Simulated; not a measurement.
All-electron atom: Cm3+ in [Xe] 4f14 5d10 5f8 6s(up 1, down 0) 6p6 (not the ground configuration). Calculated with a radial shooting solver on a logarithmic mesh with Libxc functionals: scalar-relativistic Kohn-Sham, BLYP, spin-polarised, spherical densities, point nucleus; open shells are filled with parallel spins first (spin-orbit coupling, left out, can overturn this in heavy ions).

Unscreened Slater integrals over Kohn-Sham orbitals (eV). They are taken over the spin-up orbitals.

\begin{tabular}{lr}
integral & value \\ \hline
F0(5f,5f) & 20.628 \\
F2(5f,5f) & 10.234 \\
F4(5f,5f) & 6.6642 \\
F6(5f,5f) & 4.8847 \\
F0(5f,6p) & 16.695 \\
F2(5f,6p) & 7.5037 \\
G2(5f,6p) & 5.0240 \\
G4(5f,6p) & 3.7073 \\
F0(5f,6s) & 19.137 \\
G3(5f,6s) & 6.1373 \\
F0(5f,5d) & 24.171 \\
F2(5f,5d) & 11.436 \\
F4(5f,5d) & 7.3576 \\
G1(5f,5d) & 13.567 \\
G3(5f,5d) & 8.3799 \\
G5(5f,5d) & 5.9789 \\
F0(6p,6p) & 14.892 \\
F2(6p,6p) & 8.1673 \\
F0(6p,6s) & 16.255 \\
G1(6p,6s) & 10.066 \\
F0(6p,5d) & 18.157 \\
F2(6p,5d) & 6.0510 \\
G1(6p,5d) & 1.7561 \\
G3(6p,5d) & 1.6855 \\
F0(6s,6s) & 18.290 \\
F0(6s,5d) & 21.504 \\
G2(6s,5d) & 3.7438 \\
F0(5d,5d) & 30.278 \\
F2(5d,5d) & 16.032 \\
F4(5d,5d) & 10.931 \\
\end{tabular}

Derived for the open shells (J is the average intra-shell exchange parameter used in DFT+U). 5f: F4/F2 = 0.651, F6/F2 = 0.477, J = (286 F2 + 195 F4 + 250 F6)/6435 = 0.8465 eV.

The calculation behind this took 0.28 s of wall time on one thread (processor not recorded).
